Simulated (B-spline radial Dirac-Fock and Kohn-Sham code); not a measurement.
In the model described below, an N2 (4p1/2) vacancy in the No²⁺ ion, configuration [Rn] 5f14, inside a Watson sphere of charge -2 and radius 2.2 Å (a model of the Madelung potential; inside it an electron's potential energy is raised by 13.1 eV), lives for 0.052 fs, which corresponds to a natural width of 12.7 eV. Out of 1000 such holes, about 1.5 decay by emitting a photon, 944 by a Coster-Kronig transition that moves the hole within the N shell, and the rest by ordinary Auger emission. The strongest X-ray line is N2-N4 at 746.3 eV, with 77 % of the radiative rate. The strongest electron group is N2-N4N7 near 74 eV, with 16 % of the non-radiative rate. The Coster-Kronig yields by final subshell (the deeper hole where both stay in the shell) are N3 0.091, N4 0.470, N5 0.189, N6 0.100, N7 0.095. Independent-particle models tend to overestimate Coster-Kronig rates.

Calculated with a radial B-spline solver, using one-electron (LDA, Dirac) transition rates at Dirac-Fock energies.
